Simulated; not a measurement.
Consider the ligand exchange at the Sn–O bond: `CC1=CC(C)=[O+][Sn-]([OH])[O]1` + HCl → `CC1=CC(C)=[O+][Sn-]([Cl])[O]1` + H₂O.

Gas-phase electronic energies from the program, PBE0-D4/def2-TZVP geometries. CCSD(T)/CBS adds triple-zeta CCSD(T) − MP2 to the extrapolated MP2 energy (def2 sets, frozen cores). This one scheme is used for every species. Functionals use def2-TZVPP. B3LYP here is the variant with VWN-RPA as its local correlation; programs differ in this. HSE06 is defined as in plane-wave codes. Elements past krypton have def2 core potentials. For Sn outer-core shells are correlated without core-valence functions, which leaves a few kJ/mol of doubt a bond. Each species was taken in one conformer, which may not be the lowest.

```csv
level,ΔE (kcal/mol),difference from CCSD(T)/CBS
PBE-D4,-19.3,0.7
revPBE-D4,-19.3,0.7
BLYP-D4,-18.7,1.3
B97M-V,-19.7,0.3
PBE0-D4,-20.8,-0.8
B3LYP-D4,-19.9,0.1
r2SCANh-D4,-20.2,-0.2
r2SCAN0-D4,-20.9,-0.9
HSE06-D4,-20.9,-0.9
BHLYP-D4,-21.4,-1.4
CAM-B3LYP-D4,-18.8,1.2
ωB97X-V,-19.0,1.0
ωB97M-V,-19.4,0.6
B2PLYP,-18.8,1.2
PBE-QIDH,-20.4,-0.4
revPBE,-18.7,1.3
BLYP,-17.6,2.4
PBE0,-20.3,-0.3
B3LYP,-19.0,1.0
r2SCANh,-20.0,0.0
r2SCAN0,-20.7,-0.7
HSE06,-20.4,-0.4
BHLYP,-20.3,-0.3
CAM-B3LYP,-18.2,1.8
LC-ωPBE,-18.3,1.7
HF/def2-SVP,-22.7,-2.7
MP2/def2-SVP,-17.5,2.5
CCSD/def2-SVP,-17.8,2.2
CCSD(T)/def2-SVP,-17.4,2.6
HF/def2-TZVPP,-21.6,-1.6
MP2/def2-TZVPP,-19.2,0.8
SCS-MP2/def2-TZVPP,-18.5,1.5
CCSD/def2-TZVPP,-18.6,1.4
CCSD(T)/def2-TZVPP,-18.3,1.7
HF/def2-QZVPP,-21.6,-1.6
MP2/def2-QZVPP,-20.2,-0.2
SCS-MP2/def2-QZVPP,-19.5,0.5
HF/CBS(def2),-21.6,-1.6
MP2/CBS(def2),-20.9,-0.9
CCSD/CBS(def2),-20.3,-0.3
CCSD(T)/CBS,-20.0,0
```

Largest T1 diagnostic among the species: 0.017.

Leaving LDA and LC-ωPBE aside and taking each functional with its dispersion term where it has one, the values spread over 2.8 kcal/mol, from BHLYP-D4 to BLYP-D4. From PBE to PBE0 (25 % exact exchange), in def2-TZVPP and without D4, ΔE moves by −1.6 kcal/mol. At CCSD(T), def2-SVP lies +2.6 kcal/mol from the extrapolated value and def2-TZVPP +1.7 kcal/mol.

CCSD(T)/CBS has its own doubt, a few kJ/mol and more with outer-core shells, so smaller differences from it don't rank the levels.

Wall-clock times of runs on species here (2 to 17 atoms): PBE0-D4/def2-TZVP vibrational analysis (2 runs), 0.8 to 1.5 s each on 2 threads; BHLYP-D4/def2-TZVPP single point (4 runs), 0.25 to 8.5 s each on 2 to 5 threads, plus one NVIDIA H100 GPU for 2 of the runs; CAM-B3LYP-D4/def2-TZVPP single point (4 runs), 0.25 to 11 s each on 2 to 5 threads, plus one NVIDIA H100 GPU for 2 of the runs; PBE0-D4/def2-TZVP relaxation (4 runs), 0.65 s to 1.8 min each on 2 to 5 threads, plus one NVIDIA H100 GPU for 2 of the runs. The processor was AMD EPYC 7R13 (where recorded). Some hosts and some GPUs were shared, and the program was a development build.
